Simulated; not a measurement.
Ac V, configuration [Hg] 6p4.75 6d0.25 (fractional occupations, a model configuration).

All-electron calculation, Dirac Kohn-Sham, PBEsol, spin-unpolarised, spherical densities, finite nucleus; open shells fill j = l - 1/2 first; Fermi nuclear charge, rms radius 5.6697 fm. Program: a radial shooting solver on a logarithmic mesh with Libxc functionals.

Energy parts (hartree):
total: -25763.8935
kinetic: 30987.6023
electron-nucleus: -65882.1013
Hartree: 9573.3484
exchange-correlation: -442.7430

Orbitals (lengths in bohr, moments of r in powers of bohr; r(max) is where P^2 peaks; r(90%) holds 90 % of the orbital's charge):
orbital  occ.  eigenvalue (hartree)  r(90%)    r(max)
1s1/2       2             -3923.295  0.0265  0.008620
2s1/2       2             -724.6611  0.0939   0.05106
2p1/2       2             -698.6870  0.0815   0.03672
2p3/2       4             -579.3329  0.0945   0.04527
3s1/2       2             -181.6525   0.228    0.1439
3p1/2       2             -169.7185   0.220    0.1334
3p3/2       4             -142.4688   0.244    0.1505
3d3/2       4             -123.1003   0.219    0.1160
3d5/2       6             -117.4755   0.226    0.1206
4s1/2       2             -46.09085   0.484    0.3210
4p1/2       2             -40.74729   0.488    0.3172
4p3/2       4             -33.76295   0.539    0.3508
4d3/2       4             -25.12044   0.551    0.3393
4d5/2       6             -23.82508   0.566    0.3491
4f5/2       6             -12.49601   0.587    0.2998
4f7/2       8             -12.16968   0.595    0.3041
5s1/2       2             -10.90185    1.01    0.6750
5p1/2       2              -8.88427    1.07    0.6974
5p3/2       4              -7.31137    1.18    0.7697
5d3/2       4              -4.35727    1.38    0.8434
5d5/2       6              -4.12866    1.42    0.8679
6s1/2       2              -2.72666    2.22     1.453
6p1/2       2              -2.14233    2.47     1.587
6p3/2    2.75              -1.86314    2.73     1.762
6d3/2    0.25              -1.13855    3.57     2.225
6d5/2       0              -1.10738    3.66     2.287

The highest occupied level is 6d3/2 at -30.982 eV. The density falls to 0.001 e/bohr^3 at r = 3.58 bohr. Summed over all electrons, <r^2> = 46.85 bohr^2, which gives a Langevin (diamagnetic) susceptibility term of -37.1 x 10^-6 cm^3/mol. The electron density at the nucleus is 4.839e+06 e/bohr^3.

Time and hardware: the calculation behind this took 0.2 s of wall time on one thread (processor not recorded).
